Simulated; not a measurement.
The numbers below are computed, except where a source is named.
Kinetic energies: the exact non-interacting value of the Kohn-Sham orbitals and orbital-free approximations, as 100 (|E| - |E exact|)/|E exact|, negative where the magnitude is too small. Species: Rn68+ [Ar]; Mc [Rn] 5f14 6d10 7s2 7p3. Level of theory: non-relativistic Kohn-Sham, PBE, spin-polarised, spherical densities, point nucleus (a radial shooting solver on a logarithmic mesh with Libxc functionals). Every spin shell is full or empty, so the densities are truly spherical. Functionals are evaluated on that one density, not self-consistently.

| functional | Rn68+ | Mc |
|---|---|---|
| exact (hartree) | 16588.1 | 43582.6 |
| Thomas-Fermi | -6.74 | -4.10 |
| von Weizsacker | -53.27 | -68.68 |
| TF + vW | +39.99 | +27.22 |
| TF + vW/9 | -1.54 | -0.62 |
| TF + vW/5 | +2.61 | +2.16 |
| LC94 | -0.81 | +0.04 |
| APBEK | -0.75 | +0.05 |
| Perdew 92 | -1.53 | -0.62 |
| Thakkar | -1.32 | -0.87 |
| Pearson | -1.96 | -0.74 |
| LKT | +21.31 | +13.89 |
| DePristo-Kress | -0.89 | -0.21 |

Run times: of two timed runs behind this, the shorter needed 0.13 s of wall time and the longer 0.41 s, on one thread (processor not recorded).
